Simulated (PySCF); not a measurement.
In(H)(Cl)2(HOMe) (CH5Cl2InO), SMILES CO.[InH]([Cl])[Cl] (of its parts, which are bonded in the computed structure), neutral, multiplicity 1.

Coordinates come from a PBE0-D3(BJ)/def2-SVP optimisation. The def2 effective core potentials stand for the cores of In; spin–orbit coupling is left out.

All values below come from PBE/def2-TZVP (PySCF).

The molecule is in vacuum.

Estimate the frontier levels, gap, dipole moment and polarisability. (The exact figures need the calculation; the answer reports its results.)


The highest occupied level comes out as -7.08 eV. The lowest empty level is -2.02 eV. The orbital gap comes out as 5.05 eV and the dipole moment is 3.72 D. The quadrupole, principal values (traceless, Buckingham form, about the centre of nuclear charge) comes out as -11.40, -4.09, 15.50 D·Å, the mean static polarisability is 81.1 bohr³ (12.02 Å³) and the polarisability, principal values comes out as 73.9, 79.9, 89.6 bohr³.
